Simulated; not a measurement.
PBE against PBE0 for YCl3, multiplicity 1. Each level is taken at its own relaxed geometries (where no basis is named, def2-TZVP with def2 ECPs; DFT functionals carry a dispersion term only where D3 is named).

The structure compared is the lowest at PBE0 among those that both levels reach and that pass the checks made (modes over 15 cm⁻¹, clear bonding, no singlet with degenerate open orbitals and, where defined, T1 under 0.022 for singlets or 0.03 for open shells and <S²> within 0.1 of the pure value). Its geometry at PBE0:

```xyz
4

Y     -0.0003    -0.0013    -0.0011
Cl     2.3344     0.1283    -0.6815
Cl    -0.6532    -1.4557     1.8397
Cl    -1.6810     1.3288    -1.1571
```
Charge 0, spin multiplicity 1.

```csv
quantity,PBE,PBE0,PBE − PBE0
mean Cl–Y bond (Å),2.444,2.435,+0.009
highest mode (cm⁻¹),376,386,-9
harmonic zero-point energy (kcal/mol),1.80,1.86,-0.06
```

The ab initio and DFT runs are restricted. Only some starts were tried; other isomers or loose complexes may lie lower. Modes are matched by rank, not by symmetry. 

PBE0 is itself an approximate functional, so these are differences between two approximations. Differences are taken before rounding.
Like structures have the same bonds, angles within 12° and torsions within 30°; open shells and d-metal species must also agree within 0.045 Å and 12 % in the top mode, and such a diatomic may not be both longer by over 0.015 Å and stiffer by over 3 % at one level, to screen out the grossest mismatches of electronic state.
Bonds are judged by distance (1.2 times the sum of covalent radii, 1.32 for bridging hydrogen, 1.5 where pieces are held stiffly; atoms across a flat four-ring of two O, N, S or halogen bridges, and doubly bridged s-block atoms, are not joined).
